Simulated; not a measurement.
# A barrier at the coupled-cluster level

Start structure (C₂H₆AlCl₂N, singlet), relaxed at PBE0-D4/def2-TZVP:

Al1  (-0.881, -0.612, -0.441)
C2  (0.162, -1.463, 0.966)
Cl3  (-0.676, -1.365, -2.427)
Cl4  (-2.866, 0.015, 0.029)
N5  (-0.054, 1.187, -0.714)
C6  (0.939, 1.676, -0.105)
H7  (-0.241, -2.460, 1.171)
H8  (0.125, -0.913, 1.912)
H9  (1.212, -1.604, 0.688)
H10  (-0.471, 1.788, -1.422)
H11  (1.427, 1.080, 0.663)
H12  (1.323, 2.671, -0.320)
(Å)

The step: CH₃AlCl₂ ([CH3][Al]([Cl])[Cl]) + CH₃N ([CH2][NH]) → C₂H₆AlCl₂N ([CH3][CH2][NH][Al]([Cl])[Cl]); bonds formed: C2–C6; dative contacts that become bonds: Al1–N5; bonds broken: Al1–C2. Program: an electronic-structure code. Basis: def2-TZVPP and def2-QZVPP. Cores are frozen in the correlated methods. Extrapolation: Hartree–Fock as exp(−7.88 √X), correlation as X^−2.97. Energies below are by CCSD(T) at an estimated basis limit (MP2 extrapolated from triple and quadruple zeta, plus CCSD(T) − MP2 in triple zeta).

Problem. What are the electronic barrier and the energy of the step, from the start structure to the end structure? (To be estimated.)

Solution. The calculation gives: Barrier 1.544 eV; step energy -0.347 eV (downhill); reverse barrier, their difference, 1.891 eV. Barrier and step energy count from the start structure, the reverse barrier from the end structure.

The saddle point: One imaginary mode of 370i cm⁻¹.
```
  pair  start (Å)  saddle (Å)  end (Å)
Al1–N5       2.00        1.89     1.75
 C2–C6       3.41        2.15     1.52
Al1–C2       1.95        2.10     3.91
```

Zero-point energy (harmonic, PBE0-D4): ZPE is 2.247 eV at the start and 2.251 eV at the saddle, so the barrier goes from 1.544 to 1.548 eV.

No T1 diagnostic of these runs exceeds 0.014.

Labels in which every atom is bracketed show which atoms are joined, not bond orders.

For scale, one of the runs: CCSD(T)/def2-TZVPP, 303 basis functions, launched by `dft run in.yaml --threads 8 --pin off --events-out ev --progress --plain --max-ram 19148MiB`. The run took 4.5 min on 8 CPU threads of an Intel Xeon (shared host), with 10 GiB of host memory at its peak.
